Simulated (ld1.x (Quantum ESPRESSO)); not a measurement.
The numbers below are computed, except where a source is named.
**Hardness and transferability of assorted potentials**

Generated with ld1.x 7.5 (TM, RRKJ, ultrasoft, PAW), atompaw 4.2 or ONCVPSP 4.0.1. The cutoff is in Ry: for ld1.x and atompaw files where the sum of valence levels is converged to 10 mRy in a Bessel basis, for ONCV files where the hardest occupied wave has 1 mHa per electron of residual kinetic energy. The error is the largest all-electron minus pseudo excitation energy over each file’s own test configurations (ionisations up to +4, promotions, holes and added fractions of an electron), all of which were solved. The labels leave out finer settings (local radius, basis sizes, second energies), which also bear on the numbers. Spin-polarised tests are not counted. The rows are a selection from randomly drawn settings: files with unsolved tests, undetermined cutoffs or missed reference levels are left out.

```tsv
element	potential	cutoff (Ry)	largest error (meV)	bound ghosts
Cl	TM, LDA (PZ), non-relativistic, rc 1.35/1.15/1.30 (spd), local p, core correction no, reference 3s2 3p3.5	70	+210	none
Ge	TM semilocal, PBE, scalar-relativistic, rc 1.80/1.85 (sp), local p, core correction yes, reference 4s2 4p2	25	-248	none
Kr	RRKJ, LDA (PZ), non-relativistic, rc 1.40/1.60/1.50 (spd), local smoothed, core correction yes, reference 4s2 4p5	60	+149	none
Pt	RRKJ, PBEsol, scalar-relativistic, rc 2.30/3.58/2.20 (spd), local s, core correction yes, reference 5d9 6s1 6p0	35	-879	none
```

(1) Fill in the row for Po: TM, PBE, scalar-relativistic, rc 1.55/2.35 (sp), local s, core correction yes, reference 6s2 6p4.

Answers

(1) cutoff 50 Ry, largest error -168 meV, bound ghosts: none.

Time and hardware: 5 timed runs behind this needed 0.96 to 2.2 s of wall time each (median 1.3 s), on one thread (processor not recorded).
